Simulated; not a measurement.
Consider the formal exchange of groups at the Al–C bond: `C#[C][AlH][OH]` + `OCCN[SiH3]` → `[OH][AlH][CH2]N[SiH3]` + `C#CCO`.

Program: an electronic-structure code. Geometries: PBE0-D4/def2-TZVP. ΔE: electronic, gas phase. CBS: MP2 limit from def2 TZ/QZ plus the TZ coupled-cluster correction, frozen cores. This one scheme is used for every species. Functionals use def2-TZVPP. B3LYP here is the variant with VWN-RPA as its local correlation; programs differ in this. One conformer a species, not always the lowest.

```csv
level,ΔE (kJ/mol),difference from CCSD(T)/CBS
PBE-D4,62.5,-19.1
r2SCAN-D4,74.0,-7.6
PBE0-D4,67.2,-14.4
B3LYP-D4,75.4,-6.2
ωB97X-V,76.9,-4.7
ωB97M-V,75.3,-6.3
B2PLYP,83.0,1.4
PBE,65.1,-16.5
r2SCAN,74.6,-7.0
PBE0,69.5,-12.1
B3LYP,79.7,-1.9
HF/def2-TZVPP,100.1,18.5
MP2/def2-TZVPP,84.1,2.5
SCS-MP2/def2-TZVPP,87.1,5.5
CCSD/def2-TZVPP,85.6,4.0
CCSD(T)/def2-TZVPP,83.7,2.1
HF/def2-QZVPP,99.4,17.8
MP2/def2-QZVPP,82.6,1.0
SCS-MP2/def2-QZVPP,85.8,4.2
HF/CBS(def2),99.3,17.7
MP2/CBS(def2),82.0,0.4
CCSD/CBS(def2),83.5,1.9
CCSD(T)/CBS,81.6,0
```

Largest T1 diagnostic among the species: 0.014.

In def2-TZVPP, CCSD(T) changes the Hartree–Fock value by −16.4 kJ/mol (the triples alone add −1.9 kJ/mol) and MP2 changes it by −16.1 kJ/mol. From PBE to PBE0 (25 % exact exchange), in def2-TZVPP and without D4, ΔE moves by +4.4 kJ/mol.

CCSD(T)/CBS has its own doubt, a few kJ/mol and more with outer-core shells, so smaller differences from it don't rank the levels.

Wall-clock times of runs on species here (7 to 14 atoms): PBE-D4/def2-TZVPP single point (4 runs), 1.1 to 3.7 s each; r2SCAN-D4/def2-TZVPP single point (4 runs), 2.1 to 8 s each; wB97M-V/def2-TZVPP single point (4 runs), 4 to 18 s each; CCSD(T)/def2-TZVPP single point (4 runs), 21 s to 5.7 min each. They ran on 2 to 4 threads of Arm Neoverse V1 or Intel Xeon Platinum 8259CL. The hosts were shared with other jobs. The program was a development build.
